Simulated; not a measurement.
Ideal-gas functions of ClFGeH₄Si, SMILES `F[SiH](Cl)[GeH3]` at 800 K and 1 bar, from a frequency run at PBE0-D4/def2-TZVP.

Molar mass 159.18 g/mol, point group C1 (symmetry number 1), electronic degeneracy 1, moments of inertia 125.049, 374.904, 468.524 u Å². Harmonic wavenumbers (cm⁻¹, unscaled): 78, 105, 166, 246, 342, 455, 481, 564, 758, 803, 820, 873, 880, 903, 2154, 2164, 2170, 2240.

Use S(trans) = R[1.5 ln M + 2.5 ln T − 1.1517]; rotational temperatures θ = 24.2544 K / I; S(rot) = R[ln(√π/σ · √(T³/θAθBθC)) + 1.5]; for each mode x = 1.438777 ν̃/T, S = R[x/(eˣ − 1) − ln(1 − e⁻ˣ)] and H = RT x/(eˣ − 1); 1 cm⁻¹ = 0.0119627 kJ/mol; R = 8.31446 J/(mol·K).

Q: By hand: the entropy, in J/(mol·K).

A: Translation 192.6. Rotation: θ = 0.194, 0.0647, 0.0518 K, giving 131.1. Vibration, mode by mode: 24.65, 22.19, 18.40, 15.16, 12.49, 10.21, 9.77, 8.54, 6.35, 5.95, 5.80, 5.37, 5.31, 5.14, 0.86, 0.85, 0.84, 0.76, in all 158.6. Electronic 0.0. Sum 482.3 J/(mol·K).

Q: By hand: H − E and G − E in kJ/mol, counted from the electronic energy.

A: Zero-point energy ½ × 16202 × 0.0119627 = 96.9; thermal vibration 59.6; translation, rotation and pV give 4 RT = 26.6. H − E = 183.1 kJ/mol, and G − E = 183.1 − 800 × 482.3/1000 = -202.7 kJ/mol.

Vibration gives 33 % of the entropy, 46.8 J/(mol·K) of it from the modes under 150 cm⁻¹: soft modes count most, and the harmonic formula is weakest for them. The sum counts one conformer and one mirror image; others add a mixing term.

Wall times of runs on this molecule (8 atoms): PBE0-D4/def2-TZVP relaxation, 20 s; PBE0-D4/def2-TZVP vibrational analysis, 74 s. They ran on 4 threads of Arm Neoverse V2. The hosts were shared with other jobs. The program was a development build.
